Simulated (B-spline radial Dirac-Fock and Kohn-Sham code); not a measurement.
Calculated with a B-spline atomic structure program, using ΔSCF Dirac-Fock with Breit, self-energy and vacuum polarisation, finite nucleus, configuration average. No correlation.

Question: Identify the element and charge state from the binding energies below (tabulated ground configuration; the least bound level is included).

```
level  binding energy (eV)
   1s              43114.9
2p1/2               7541.0
2p3/2               7062.2
3p1/2               2367.5
3d3/2               1986.8
3d5/2               1965.4
   4s               1168.5
```

Answer: Pr³⁰⁺: Z = 59 with 29 electrons, [Ar] 3d10 4s1. The hydrogen-like estimate √(E/Ry) = 56.3 for the K level lies 2.7 below Z (screening lowers it, relativity raises it); the outermost level, at 1168.5 eV, fixes the charge.

Question: Identify the element and charge state from the binding energies below (tabulated ground configuration; the least bound level is included).

```
level  binding energy (eV)
   1s              45952.6
   2s               8201.1
2p3/2               7228.6
   3s               2391.0
3p1/2               2213.4
3d5/2               1769.1
   4d                763.4
```

Answer: Pm²⁴⁺: Z = 61 with 37 electrons, [Kr] 4d1. The hydrogen-like estimate √(E/Ry) = 58.1 for the K level lies 2.9 below Z (screening lowers it, relativity raises it); the outermost level, at 763.4 eV, fixes the charge.

Question: Identify the element and charge state from the binding energies below (tabulated ground configuration; the least bound level is included).

```csv
level,binding energy (eV)
1s,143533.4
2s,34175.8
2p1/2,33362.1
2p3/2,28032.0
3s,13735.4
3p,12498.3
```

Answer: Cf⁸⁴⁺: Z = 98 with 14 electrons, [Ne] 3s2 3p2. The hydrogen-like estimate √(E/Ry) = 102.7 for the K level lies 4.7 above Z (screening lowers it, relativity raises it); the outermost level, at 12498.3 eV, fixes the charge.
